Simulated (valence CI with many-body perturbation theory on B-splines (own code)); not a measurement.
# Cm⁴⁷⁺: magnetic and hyperfine properties of the levels

Computed by valence CI with perturbative core correlation (CI+MBPT): three valence electrons over a frozen Dirac-Fock core [Kr] 4d10, radial functions for each j: 8 s, 8 p, 9 d, 9 f, 6 g, 3 h, 2 i, with the one-electron correlation potential Σ1 (screened to all orders), the two-electron term Σ2, the three-electron term Σ3, Breit, model QED; selected single and double excitations, second order for the rest, scaled by the run's own slope (own B-spline code, finite nucleus).

No measured spectrum was set against this ion. As an estimate, large intervals hold to a few tenths of a per cent, small ones and those within an open d or f shell to about a per cent. Core correlation moves these levels by up to 6800 cm⁻¹, and in measured spectra 5 to 20 % of such shifts remained as error; rates that hang on mixing are uncertain with them. Only levels of the ground parity were solved; by the run's estimate the other parity begins above the list, which can be wrong where configurations are misplaced.

A/g_I is the dipole constant over the nuclear g factor μ/I (μ in nuclear magnetons, uniformly magnetised nucleus), B/Q the quadrupole constant per barn. Both hold the static response of the core; the bare values leave it out. Large factors of s and p1/2 electrons are usually good to 5 to 10 %; those of open d and f shells near neutrality can be off by tens of per cent, and small factors of p3/2, d and f electrons come from cancelling terms and can be off by a factor of two or in sign, in half-filled shells by more. B is blank for J = 1/2, where it vanishes, and for nearly pure S terms. Energies count from the lowest level.

Levels are named by their leading jj configuration (3d3/2^4 stands for four electrons in 3d with j = 3/2), which in mixed levels can hold well under half, so a name can repeat and another be missing. Letters in brackets count levels of one name in rising energy.

| Level | E (eV) | g | A/g_I (MHz) | A/g_I bare | B/Q (MHz/b) | B/Q bare |
| --- | --- | --- | --- | --- | --- | --- |
| (4f5/2^3) J=9/2 | 0.000 | 0.807 | 15400 | 15000 | 2010 | 1860 |
| (4f5/2^3) J=3/2 | 7.696 | 0.789 | 15600 | 15200 | -1040 | -955 |
| (4f5/2^3) J=5/2 | 12.583 | 0.795 | 15400 | 15000 | 1570 | 1450 |
| (4f5/2^2 4f7/2) J=11/2 [a] | 16.774 | 0.975 | 11400 | 11600 | 5230 | 4710 |
| (4f5/2^2 4f7/2) J=9/2 [a] | 20.898 | 0.994 | 11400 | 11700 | -5100 | -4700 |
| (4f5/2^2 4f7/2) J=13/2 | 23.386 | 1.008 | 11100 | 11400 | 16000 | 14500 |
| (4f5/2^2 4f7/2) J=5/2 [a] | 23.735 | 0.988 | 10800 | 11000 | -10300 | -9420 |
| (4f5/2^2 4f7/2) J=3/2 [a] | 24.010 | 1.284 | 4830 | 5960 | -5540 | -5170 |
| (4f5/2^2 4f7/2) J=7/2 [a] | 24.153 | 0.991 | 11400 | 11600 | -11700 | -10700 |
| (4f5/2^2 4f7/2) J=15/2 | 27.100 | 1.028 | 10900 | 11300 | 27400 | 24900 |
| (4f5/2^2 4f7/2) J=7/2 [b] | 27.523 | 1.060 | 9150 | 9520 | 5550 | 4970 |
| (4f5/2^2 4f7/2) J=1/2 | 29.973 | 0.243 | 32300 | 30700 |  |  |
| (4f5/2^2 4f7/2) J=5/2 [b] | 30.070 | 1.097 | 9170 | 9750 | 10800 | 9980 |
| (4f5/2^2 4f7/2) J=3/2 [b] | 30.119 | 1.048 | 10500 | 11000 | 3790 | 3540 |
| (4f5/2^2 4f7/2) J=11/2 [b] | 30.294 | 1.041 | 10100 | 10500 | 10600 | 9460 |
| (4f5/2^2 4f7/2) J=9/2 [b] | 32.655 | 1.079 | 9220 | 9710 | 11300 | 10200 |
| (4f5/2 4f7/2^2) J=13/2 [a] | 37.030 | 1.038 | 9480 | 9770 | 12500 | 11400 |
| (4f5/2 4f7/2^2) J=9/2 [a] | 40.858 | 1.070 | 9500 | 9970 | -7690 | -6970 |
| (4f5/2 4f7/2^2) J=7/2 [a] | 41.711 | 1.100 | 8070 | 8540 | -5490 | -5040 |
| (4f5/2 4f7/2^2) J=15/2 | 41.748 | 1.073 | 9120 | 9560 | 21200 | 19200 |
| (4f5/2 4f7/2^2) J=11/2 [a] | 42.118 | 1.086 | 8400 | 8830 | 2500 | 2140 |
| (4f5/2 4f7/2^2) J=3/2 [a] | 43.311 | 1.273 | 3200 | 4070 | -2000 | -1760 |
| (4f5/2^2 4f7/2) J=7/2 [c] | 43.941 | 1.236 | 6330 | 7360 | 17500 | 15900 |
| (4f5/2 4f7/2^2) J=5/2 [a] | 45.586 | 1.171 | 6690 | 7400 | -12100 | -11100 |
| (4f5/2 4f7/2^2) J=9/2 [b] | 46.080 | 1.083 | 8110 | 8500 | 8400 | 7620 |
| (4f5/2 4f7/2^2) J=11/2 [b] | 47.588 | 1.093 | 9040 | 9580 | 3260 | 2930 |
| (4f5/2 4f7/2^2) J=1/2 | 47.608 | 0.406 | 25900 | 24600 |  |  |
| (4f5/2 4f7/2^2) J=13/2 [b] | 48.474 | 1.051 | 9780 | 10200 | 14500 | 13300 |
| (4f5/2 4f7/2^2) J=17/2 | 49.413 | 1.052 | 9580 | 9960 | 38800 | 35400 |
| (4f5/2 4f7/2^2) J=3/2 [b] | 49.810 | 1.002 | 10900 | 11200 | 10100 | 9130 |
| (4f5/2 4f7/2^2) J=5/2 [b] | 51.334 | 0.982 | 12100 | 12400 | -769 | -615 |
| (4f5/2 4f7/2^2) J=7/2 [b] | 54.687 | 1.106 | 6020 | 6290 | 28700 | 26200 |
| (4f5/2 4f7/2^2) J=9/2 [c] | 55.885 | 1.088 | 9250 | 9800 | 5070 | 4680 |
| (4f5/2 4f7/2^2) J=7/2 [c] | 58.366 | 1.066 | 10300 | 10800 | 7200 | 6580 |
| (4f7/2^3) J=15/2 | 58.848 | 1.086 | 7930 | 8310 | 18900 | 17100 |
| (4f7/2^3) J=9/2 | 62.384 | 1.102 | 7970 | 8440 | -5450 | -4880 |
| (4f7/2^3) J=11/2 | 64.889 | 1.114 | 7640 | 8140 | 3600 | 3300 |
| (4f7/2^3) J=3/2 | 65.079 | 1.096 | 7750 | 8160 | -12200 | -11000 |
| (4f5/2 4f7/2^2) J=5/2 [c] | 65.346 | 1.067 | 10600 | 11100 | 20500 | 18600 |
| (4f7/2^3) J=5/2 | 76.560 | 0.936 | 11100 | 11100 | 24700 | 22500 |

Time and hardware: the run behind this took 77 s (wall time) on one thread of Intel Xeon at 2.3 GHz. The host was shared, so the time is rough.
